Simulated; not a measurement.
Species: Hg2+. Configuration: [Kr] 4d10 4f14 5s2 5p5.75 5d10 6s0.25 (fractional occupations, a model configuration). All-electron calculation, scalar-relativistic Kohn-Sham, LDA (Slater exchange, Perdew-Wang correlation), spin-polarised, spherical densities, finite nucleus; open shells are filled with parallel spins first (spin-orbit coupling, left out, can overturn this in heavy ions); Fermi nuclear charge, rms radius 5.4648 fm. Program: a radial shooting solver on a logarithmic mesh with Libxc functionals.

Radial electron density D(r) = 4 pi r^2 rho(r):

r (bohr)   D(r) (e/bohr)  spin D(r)
0.0009858          10.75   0.000232
0.001138           13.26   0.000286
0.001325           16.48   0.000354
0.001543           20.37   0.000437
0.001782           24.76   0.000530
0.002074           30.23   0.000645
0.002415           36.62   0.000780
0.002789           43.56   0.000927
0.003247           51.77    0.00110
0.00375            60.30    0.00129
0.004365           69.89    0.00151
0.005082           79.71    0.00176
0.005869           88.77    0.00203
0.006832           97.46    0.00236
0.007954           104.5    0.00278
0.009186           109.1    0.00330
0.01069            111.2    0.00408
0.01235            110.4    0.00515
0.01438            107.3    0.00679
0.01674            102.9    0.00913
0.01933            99.44     0.0121
0.0225             98.81     0.0160
0.02599            102.9     0.0201
0.03026            112.6     0.0240
0.03522            126.5     0.0262
0.04068            139.9     0.0252
0.04736            149.2     0.0202
0.05513            149.4     0.0116
0.06367            140.9    0.00329
0.07412            127.6  -0.000140
0.0856             118.5    0.00661
0.09965            119.2     0.0246
0.116              129.5     0.0451
0.134              139.1     0.0525
0.156              137.1     0.0376
0.1816             118.8    0.00911
0.2097             95.16   -0.00354
0.2441             79.10     0.0224
0.2819             79.39     0.0732
0.3282             88.61      0.106
0.3821             91.68     0.0798
0.4413             81.31     0.0220
0.5137             60.94    0.00253
0.5933             42.40     0.0734
0.6907             30.14      0.214
0.8041             24.77      0.330
0.9286             22.13      0.353
1.081              18.84      0.294
1.258              14.51      0.216
1.453              10.28      0.172
1.692              6.503      0.162
1.954              3.878      0.162
2.275              2.042      0.145
2.648             0.9540      0.108
3.058             0.4044     0.0671
3.561             0.1370     0.0320
4.145            0.03745     0.0118
4.787           0.008711    0.00350
5.573           0.001415   0.000711
6.436          0.0001872   0.000113

D(r) has 4 maxima, at r = 0.0110, 0.0513, 0.142, 0.367 bohr, and minima at 0.0214, 0.0913, 0.260 bohr, inside which lie 1.89, 10.98, 29.99 electrons.

Cost: the calculation behind this took 0.37 s on one thread of Arm Neoverse N1. The host was shared with other jobs.
